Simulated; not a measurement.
Task: Isoelectronic series with 36 electrons, each ion in its NIST ground configuration. Method: scalar-relativistic Kohn-Sham, r2SCAN, spin-polarised, spherical densities, finite nucleus; meta-GGA in the generalised Kohn-Sham scheme; Fermi nuclear charge, rms radius of each element as measured or else 0.836 A^(1/3) + 0.57 fm; computed with a radial shooting solver on a logarithmic mesh with Libxc functionals. Total energies (hartree) and mean radii <r> (bohr) (* marks an orbital that is empty in some or all of the ions):

| ion | configuration | E (hartree) | 5p* | 5s* | 4d* | 4p | 4s |
|---|---|---|---|---|---|---|---|
| Ag11+ | [Kr] | -5279.85522 | 1.767 | 1.638 | 0.9763 | 0.8943 | 0.8495 |
| Cs19+ | [Kr] | -7642.7645 | 1.221 | 1.162 | 0.6897 | 0.6658 | 0.6434 |
| Eu27+ | [Kr] | -10495.2490 | 0.9424 | 0.9051 | 0.5379 | 0.5318 | 0.5171 |
| Au43+ | [Kr] | -17797.3190 | 0.6489 | 0.6242 | 0.3753 | 0.3782 | 0.3668 |
| Fr51+ | [Kr] | -22337.2201 | 0.5607 | 0.5369 | 0.3260 | 0.3295 | 0.3174 |
| Am59+ | [Kr] | -27556.0800 | 0.4927 | 0.4683 | 0.2879 | 0.2912 | 0.2777 |
| Lr67+ | [Kr] | -33550.9399 | 0.4385 | 0.4122 | 0.2576 | 0.2601 | 0.2446 |

Estimate the row of Lu35+ ([Kr]).

Result: E (hartree) -13867.0391; 5p* 0.7687; 5s* 0.7404; 4d* 0.4420; 4p 0.4425; 4s 0.4305.

Cost: 8 timed runs behind this took 0.15 to 0.18 s of wall time each (median 0.17 s), on one thread (processor not recorded).
